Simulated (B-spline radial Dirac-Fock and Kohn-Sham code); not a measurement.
**X-ray scattering factor of Am⁶⁴⁺**

System: americium as Am⁶⁴⁺, [Ar] 3d10 4s2 4p1.

The run's input, task.json:

```json
{"items": [{
  "Z": 95,
  "q": 64,
  "cfg": [[1, 0, 2], [2, 0, 2], [2, 1, 6], [3, 0, 2], [3, 1, 6], [3, 2, 10], [4, 0, 2], [4, 1, 1]],
  "A": 243,
  "rrms": 5.9048,
  "do": ["scatter"],
  "s": [0.0, 0.05, 0.1, 0.15, 0.2, 0.25, 0.3, 0.35, 0.4, 0.45, 0.5, 0.6, 0.7, 0.8, 0.9, 1.0, 1.1, 1.2, 1.4, 1.6, 1.8, 2.0, 2.5, 3.0, 3.5, 4.0, 5.0, 6.0],
  "pz": [0, 0.1, 0.2, 0.3, 0.4, 0.5, 0.6, 0.8, 1.0, 1.2, 1.4, 1.6, 1.8, 2.0, 2.5, 3.0, 4.0, 5.0, 7.0, 10.0, 15.0, 20.0, 30.0, 40.0, 60.0, 100.0],
  "hv_scatter": [10000, 17479.3, 20000, 30000, 50000, 100000, 500000, 1000000]
}]}
```

Run with: `python xray_run.py task.json out`

The computed values come from a radial atomic solver: relativistic Hartree-Fock (Dirac-Fock) wave functions, averaged over the configuration. f₀ is the Fourier transform of the spherical electron density, S the Waller-Hartree incoherent function, and s = sin θ/λ. The electron scattering factor follows from the Mott-Bethe formula f_e = 0.023934 Å⁻¹·(Z − f₀)/s².

| s (Å⁻¹) | f₀ | S | f_e (Å) |
| --- | --- | --- | --- |
| 0 | 31.000 | 0.000 | – |
| 0.05 | 30.988 | 0.013 | 612.827 |
| 0.1 | 30.951 | 0.054 | 153.294 |
| 0.15 | 30.891 | 0.120 | 68.195 |
| 0.2 | 30.806 | 0.212 | 38.410 |
| 0.25 | 30.698 | 0.329 | 24.624 |
| 0.3 | 30.568 | 0.470 | 17.135 |
| 0.35 | 30.414 | 0.634 | 12.619 |
| 0.4 | 30.239 | 0.818 | 9.687 |
| 0.45 | 30.043 | 1.022 | 7.677 |
| 0.5 | 29.826 | 1.244 | 6.239 |
| 0.6 | 29.336 | 1.735 | 4.366 |
| 0.7 | 28.777 | 2.276 | 3.235 |
| 0.8 | 28.156 | 2.854 | 2.500 |
| 0.9 | 27.484 | 3.455 | 1.995 |
| 1 | 26.768 | 4.070 | 1.633 |
| 1.1 | 26.019 | 4.688 | 1.364 |
| 1.2 | 25.245 | 5.303 | 1.159 |
| 1.4 | 23.653 | 6.506 | 0.871 |
| 1.6 | 22.051 | 7.662 | 0.682 |
| 1.8 | 20.482 | 8.767 | 0.550 |
| 2 | 18.978 | 9.826 | 0.455 |
| 2.5 | 15.601 | 12.279 | 0.304 |
| 3 | 12.810 | 14.438 | 0.219 |
| 3.5 | 10.568 | 16.315 | 0.165 |
| 4 | 8.816 | 17.966 | 0.129 |
| 5 | 6.544 | 20.732 | 0.085 |
| 6 | 5.375 | 22.858 | 0.060 |

f₀ starts at the number of electrons, 31, and has fallen to half at s ≈ 2.52 Å⁻¹. The sum of ⟨r²⟩ over the electrons is 0.6607 bohr². For an ion f_e diverges as s goes to zero, because of the net charge.
